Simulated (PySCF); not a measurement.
PySCF input for cyclobutene (C4H6), SMILES C1=CCC1, PBE/def2-TZVP. Geometry optimised at B3LYP-D3(BJ)/def2-SVP.

```python
import numpy as np
from pyscf import gto, scf, dft, lo
from pyscf.data import radii
from pyscf.prop.polarizability import rks as pol

mol = gto.M(
    atom='''
    C     0.00000000    0.67193700   -0.81418598
    C     0.00000000   -0.67193705   -0.81418594
    C    -0.00000000   -0.78482102    0.69947926
    C    -0.00000000    0.78482106    0.69947921
    H     0.00000000    1.42469143   -1.60761885
    H    -0.00000001   -1.42469150   -1.60761878
    H     0.89478193   -1.24920881    1.14792961
    H    -0.89478192   -1.24920879    1.14792962
    H    -0.89478192    1.24920887    1.14792955
    H     0.89478193    1.24920885    1.14792956
    ''',
    basis='def2-TZVP',
    charge=0,
    spin=0,
    symmetry=True,
    max_memory=1600,
    verbose=4,
)
mf = dft.RKS(mol, xc='pbe').density_fit(auxbasis='def2-universal-jkfit')
mf.grids.level = 3
mf.conv_tol = 1e-10
mf.max_cycle = 100
mf.kernel()
mf.analyze()

# [left out here: the lines that compute and print the populations, bond orders and multipoles]
```

Program output:

```
[...]
MO #70 (B1 #11), energy= 1.38334598684968 occ= 0
MO #71 (A1 #26), energy= 1.42888082788618 occ= 0
MO #72 (B1 #12), energy= 1.46719886143416 occ= 0
MO #73 (B2 #25), energy= 1.47033280193917 occ= 0
MO #74 (A2 #11), energy= 1.54721117373103 occ= 0
MO #75 (A1 #27), energy= 1.56328703301117 occ= 0
MO #76 (A2 #12), energy= 1.57703497789944 occ= 0
MO #77 (B2 #26), energy= 1.58267550564009 occ= 0
MO #78 (A1 #28), energy= 1.65002735808646 occ= 0
MO #79 (B1 #13), energy= 1.6788000354399 occ= 0
MO #80 (A1 #29), energy= 1.69919312900261 occ= 0
MO #81 (B2 #27), energy= 1.74049825517112 occ= 0
MO #82 (B1 #14), energy= 1.74986027713394 occ= 0
MO #83 (A1 #30), energy= 1.8432708937075 occ= 0
MO #84 (B1 #15), energy= 1.93341610583827 occ= 0
MO #85 (A2 #13), energy= 1.95097445620025 occ= 0
MO #86 (B2 #28), energy= 1.96982630307 occ= 0
MO #87 (A1 #31), energy= 1.98469764251119 occ= 0
MO #88 (A1 #32), energy= 2.02329337010092 occ= 0
MO #89 (B2 #29), energy= 2.06593248710474 occ= 0
MO #90 (B1 #16), energy= 2.09761071290082 occ= 0
MO #91 (A1 #33), energy= 2.15115560532263 occ= 0
MO #92 (A2 #14), energy= 2.16363211619018 occ= 0
MO #93 (B2 #30), energy= 2.17210624579413 occ= 0
MO #94 (A1 #34), energy= 2.36058971990774 occ= 0
MO #95 (B2 #31), energy= 2.36415225638675 occ= 0
MO #96 (B1 #17), energy= 2.36852773695146 occ= 0
MO #97 (A2 #15), energy= 2.41105180251242 occ= 0
MO #98 (B1 #18), energy= 2.43992709091547 occ= 0
MO #99 (A1 #35), energy= 2.45233429470358 occ= 0
MO #100 (A2 #16), energy= 2.48767434667523 occ= 0
MO #101 (A1 #36), energy= 2.5251835091614 occ= 0
MO #102 (B2 #32), energy= 2.5281817483509 occ= 0
MO #103 (A1 #37), energy= 2.53744431593707 occ= 0
MO #104 (B2 #33), energy= 2.55244741175632 occ= 0
MO #105 (B1 #19), energy= 2.61911091486544 occ= 0
MO #106 (A2 #17), energy= 2.62792678984137 occ= 0
MO #107 (B2 #34), energy= 2.67418345526332 occ= 0
MO #108 (B2 #35), energy= 2.72967514483245 occ= 0
MO #109 (A1 #38), energy= 2.75914434428587 occ= 0
MO #110 (A1 #39), energy= 2.79887568112674 occ= 0
MO #111 (B1 #20), energy= 2.82515192499489 occ= 0
MO #112 (B2 #36), energy= 2.84492589589175 occ= 0
MO #113 (A2 #18), energy= 2.86145224418896 occ= 0
MO #114 (A1 #40), energy= 2.90039707293554 occ= 0
MO #115 (B2 #37), energy= 2.93207068228231 occ= 0
MO #116 (B1 #21), energy= 2.93710271504359 occ= 0
MO #117 (A2 #19), energy= 3.02268012537257 occ= 0
MO #118 (A1 #41), energy= 3.03782987139441 occ= 0
MO #119 (A1 #42), energy= 3.0677421682637 occ= 0
MO #120 (B2 #38), energy= 3.08816977771228 occ= 0
MO #121 (A1 #43), energy= 3.12365432594096 occ= 0
MO #122 (B2 #39), energy= 3.13452726544186 occ= 0
MO #123 (A2 #20), energy= 3.15437904710225 occ= 0
MO #124 (B1 #22), energy= 3.21351819835351 occ= 0
MO #125 (B2 #40), energy= 3.22174589063598 occ= 0
MO #126 (B1 #23), energy= 3.24463081852784 occ= 0
MO #127 (B2 #41), energy= 3.36546507042322 occ= 0
MO #128 (A1 #44), energy= 3.3737693636343 occ= 0
MO #129 (B1 #24), energy= 3.41325561103712 occ= 0
MO #130 (A2 #21), energy= 3.45614146232308 occ= 0
MO #131 (B1 #25), energy= 3.45728808954927 occ= 0
MO #132 (B2 #42), energy= 3.54748751623295 occ= 0
MO #133 (A1 #45), energy= 3.56444631558184 occ= 0
MO #134 (A2 #22), energy= 3.57988832291015 occ= 0
MO #135 (B2 #43), energy= 3.61874603200863 occ= 0
MO #136 (A1 #46), energy= 3.81339839337532 occ= 0
MO #137 (A2 #23), energy= 3.81915961436335 occ= 0
MO #138 (B1 #26), energy= 3.83257473882226 occ= 0
MO #139 (A1 #47), energy= 3.92409670888146 occ= 0
MO #140 (B2 #44), energy= 3.95779593377559 occ= 0
MO #141 (A2 #24), energy= 3.96414173694757 occ= 0
MO #142 (B1 #27), energy= 4.07222999488732 occ= 0
MO #143 (A1 #48), energy= 4.14485313697409 occ= 0
MO #144 (A2 #25), energy= 4.15304075299131 occ= 0
MO #145 (B2 #45), energy= 4.19518611377833 occ= 0
MO #146 (A1 #49), energy= 4.23638331159163 occ= 0
MO #147 (A2 #26), energy= 4.28883442378231 occ= 0
MO #148 (B2 #46), energy= 4.3578507599334 occ= 0
MO #149 (A2 #27), energy= 4.41596419499346 occ= 0
MO #150 (B2 #47), energy= 4.43569864690031 occ= 0
MO #151 (A1 #50), energy= 4.44118332633719 occ= 0
MO #152 (B2 #48), energy= 4.63928865159626 occ= 0
MO #153 (A1 #51), energy= 4.65918412308276 occ= 0
MO #154 (B2 #49), energy= 4.82413283833058 occ= 0
MO #155 (B2 #50), energy= 4.99898488012283 occ= 0
MO #156 (B2 #51), energy= 5.23891167344846 occ= 0
MO #157 (A1 #52), energy= 21.7534114276231 occ= 0
MO #158 (A1 #53), energy= 22.1076025339691 occ= 0
MO #159 (B2 #52), energy= 22.1744300872976 occ= 0
MO #160 (B2 #53), energy= 22.4334769560193 occ= 0
 ** Mulliken pop on meta-lowdin orthogonal AOs  **
 ** Mulliken pop  **
pop of  0 C 1s            1.99985
pop of  0 C 2s            1.01643
pop of  0 C 3s            0.00331
pop of  0 C 4s            0.00027
pop of  0 C 5s            0.00005
pop of  0 C 2px           0.99860
pop of  0 C 2py           1.07218
pop of  0 C 2pz           1.01863
pop of  0 C 3px           0.00398
pop of  0 C 3py           0.00403
pop of  0 C 3pz           0.00350
pop of  0 C 4px           0.00051
pop of  0 C 4py           0.00084
pop of  0 C 4pz           0.00034
pop of  0 C 3dxy          0.00095
pop of  0 C 3dyz          0.00083
pop of  0 C 3dz^2         0.00136
pop of  0 C 3dxz          0.00014
pop of  0 C 3dx2-y2       0.00213
pop of  0 C 4dxy          0.00004
pop of  0 C 4dyz          0.00047
pop of  0 C 4dz^2         0.00017
pop of  0 C 4dxz          0.00006
pop of  0 C 4dx2-y2       0.00019
pop of  0 C 4f-3          0.00058
pop of  0 C 4f-2          0.00008
pop of  0 C 4f-1          0.00053
pop of  0 C 4f+0          0.00025
pop of  0 C 4f+1          0.00012
pop of  0 C 4f+2          0.00064
pop of  0 C 4f+3          0.00015
pop of  1 C 1s            1.99985
pop of  1 C 2s            1.01643
pop of  1 C 3s            0.00331
pop of  1 C 4s            0.00027
pop of  1 C 5s            0.00005
pop of  1 C 2px           0.99860
pop of  1 C 2py           1.07218
pop of  1 C 2pz           1.01863
pop of  1 C 3px           0.00398
pop of  1 C 3py           0.00403
pop of  1 C 3pz           0.00350
pop of  1 C 4px           0.00051
pop of  1 C 4py           0.00084
pop of  1 C 4pz           0.00034
pop of  1 C 3dxy          0.00095
pop of  1 C 3dyz          0.00083
pop of  1 C 3dz^2         0.00136
pop of  1 C 3dxz          0.00014
pop of  1 C 3dx2-y2       0.00213
pop of  1 C 4dxy          0.00004
pop of  1 C 4dyz          0.00047
pop of  1 C 4dz^2         0.00017
pop of  1 C 4dxz          0.00006
pop of  1 C 4dx2-y2       0.00019
pop of  1 C 4f-3          0.00058
pop of  1 C 4f-2          0.00008
pop of  1 C 4f-1          0.00053
pop of  1 C 4f+0          0.00025
pop of  1 C 4f+1          0.00012
pop of  1 C 4f+2          0.00064
pop of  1 C 4f+3          0.00015
pop of  2 C 1s            1.99985
pop of  2 C 2s            1.02353
pop of  2 C 3s            0.00249
pop of  2 C 4s            0.00067
pop of  2 C 5s            0.00003
pop of  2 C 2px           1.12333
pop of  2 C 2py           1.01474
pop of  2 C 2pz           1.02721
pop of  2 C 3px           0.00193
pop of  2 C 3py           0.00266
pop of  2 C 3pz           0.00273
pop of  2 C 4px           0.00032
pop of  2 C 4py           0.00028
pop of  2 C 4pz           0.00038
pop of  2 C 3dxy          0.00042
pop of  2 C 3dyz          0.00077
pop of  2 C 3dz^2         0.00118
pop of  2 C 3dxz          0.00127
pop of  2 C 3dx2-y2       0.00144
pop of  2 C 4dxy          0.00025
pop of  2 C 4dyz          0.00017
pop of  2 C 4dz^2         0.00019
pop of  2 C 4dxz          0.00012
pop of  2 C 4dx2-y2       0.00023
pop of  2 C 4f-3          0.00070
pop of  2 C 4f-2          0.00028
pop of  2 C 4f-1          0.00008
pop of  2 C 4f+0          0.00062
pop of  2 C 4f+1          0.00001
pop of  2 C 4f+2          0.00018
pop of  2 C 4f+3          0.00001
pop of  3 C 1s            1.99985
pop of  3 C 2s            1.02353
pop of  3 C 3s            0.00249
pop of  3 C 4s            0.00067
pop of  3 C 5s            0.00003
pop of  3 C 2px           1.12333
pop of  3 C 2py           1.01474
pop of  3 C 2pz           1.02721
pop of  3 C 3px           0.00193
pop of  3 C 3py           0.00266
pop of  3 C 3pz           0.00273
pop of  3 C 4px           0.00032
pop of  3 C 4py           0.00028
pop of  3 C 4pz           0.00038
pop of  3 C 3dxy          0.00042
pop of  3 C 3dyz          0.00077
pop of  3 C 3dz^2         0.00118
pop of  3 C 3dxz          0.00127
pop of  3 C 3dx2-y2       0.00144
pop of  3 C 4dxy          0.00025
pop of  3 C 4dyz          0.00017
pop of  3 C 4dz^2         0.00019
pop of  3 C 4dxz          0.00012
pop of  3 C 4dx2-y2       0.00023
pop of  3 C 4f-3          0.00070
pop of  3 C 4f-2          0.00028
pop of  3 C 4f-1          0.00008
pop of  3 C 4f+0          0.00062
pop of  3 C 4f+1          0.00001
pop of  3 C 4f+2          0.00018
pop of  3 C 4f+3          0.00001
pop of  4 H 1s            0.87735
pop of  4 H 2s            0.00461
pop of  4 H 3s            0.00273
pop of  4 H 2px           0.00018
pop of  4 H 2py           0.00036
pop of  4 H 2pz           0.00046
pop of  5 H 1s            0.87735
pop of  5 H 2s            0.00461
pop of  5 H 3s            0.00273
pop of  5 H 2px           0.00018
pop of  5 H 2py           0.00036
pop of  5 H 2pz           0.00046
pop of  6 H 1s            0.88047
pop of  6 H 2s            0.00378
pop of  6 H 3s            0.00242
pop of  6 H 2px           0.00043
pop of  6 H 2py           0.00024
pop of  6 H 2pz           0.00021
pop of  7 H 1s            0.88047
pop of  7 H 2s            0.00378
pop of  7 H 3s            0.00242
pop of  7 H 2px           0.00043
pop of  7 H 2py           0.00024
pop of  7 H 2pz           0.00021
pop of  8 H 1s            0.88047
pop of  8 H 2s            0.00378
pop of  8 H 3s            0.00242
pop of  8 H 2px           0.00043
pop of  8 H 2py           0.00024
pop of  8 H 2pz           0.00021
pop of  9 H 1s            0.88047
pop of  9 H 2s            0.00378
pop of  9 H 3s            0.00242
pop of  9 H 2px           0.00043
pop of  9 H 2py           0.00024
pop of  9 H 2pz           0.00021
 [note: PySCF takes these on meta-Lowdin orbitals]
 ** Mulliken atomic charges  **
charge of    0C =     -0.13118
charge of    1C =     -0.13118
charge of    2C =     -0.20805
charge of    3C =     -0.20805
charge of    4H =      0.11431
charge of    5H =      0.11431
charge of    6H =      0.11246
charge of    7H =      0.11246
charge of    8H =      0.11246
charge of    9H =      0.11246
Dipole moment(X, Y, Z, Debye):  0.00000,  0.00000,  0.18089
Mulliken charges [-0.1534 -0.1534 -0.136  -0.136   0.1023  0.1023  0.0936  0.0936  0.0936
  0.0936] spin [0. 0. 0. 0. 0. 0. 0. 0. 0. 0.]
lowdin charges [-0.1565 -0.1565 -0.2272 -0.2272  0.122   0.122   0.1309  0.1309  0.1309
  0.1309] spin [0. 0. 0. 0. 0. 0. 0. 0. 0. 0.]
meta_lowdin charges [-0.1312 -0.1312 -0.2081 -0.2081  0.1143  0.1143  0.1125  0.1125  0.1125
  0.1125] spin [0. 0. 0. 0. 0. 0. 0. 0. 0. 0.]
IAO charges [-0.1581 -0.1581 -0.2659 -0.2659  0.1423  0.1423  0.1409  0.1409  0.1409
  0.1409] spin [0. 0. 0. 0. 0. 0. 0. 0. 0. 0.]
bond order C1-C2: Mayer 1.803, Wiberg (Lowdin) 1.990
bond order C1-C3: Mayer -0.011, Wiberg (Lowdin) 0.399
bond order C2-C3: Mayer 1.062, Wiberg (Lowdin) 1.201
bond order C1-C4: Mayer 1.062, Wiberg (Lowdin) 1.201
bond order C2-C4: Mayer -0.011, Wiberg (Lowdin) 0.399
bond order C3-C4: Mayer 1.095, Wiberg (Lowdin) 1.136
bond order C1-H5: Mayer 0.965, Wiberg (Lowdin) 0.877
bond order C2-H6: Mayer 0.965, Wiberg (Lowdin) 0.877
bond order C3-H7: Mayer 0.920, Wiberg (Lowdin) 0.867
bond order C3-H8: Mayer 0.920, Wiberg (Lowdin) 0.867
bond order C4-H9: Mayer 0.920, Wiberg (Lowdin) 0.867
bond order C4-H10: Mayer 0.920, Wiberg (Lowdin) 0.867
dipole / D [0.     0.     0.1809] traceless quadrupole (Buckingham) / D A [[-1.5212 -0.      0.    ]
 [-0.      1.1407 -0.    ]
 [ 0.     -0.      0.3805]]
ESP charges [-0.1375 -0.1375 -0.1441 -0.1441  0.1124  0.1124  0.0846  0.0846  0.0846
  0.0846]
Isotropic polarizability 46.3944263529
Polarizability anisotropy 15.9235092923
```

The run converged.
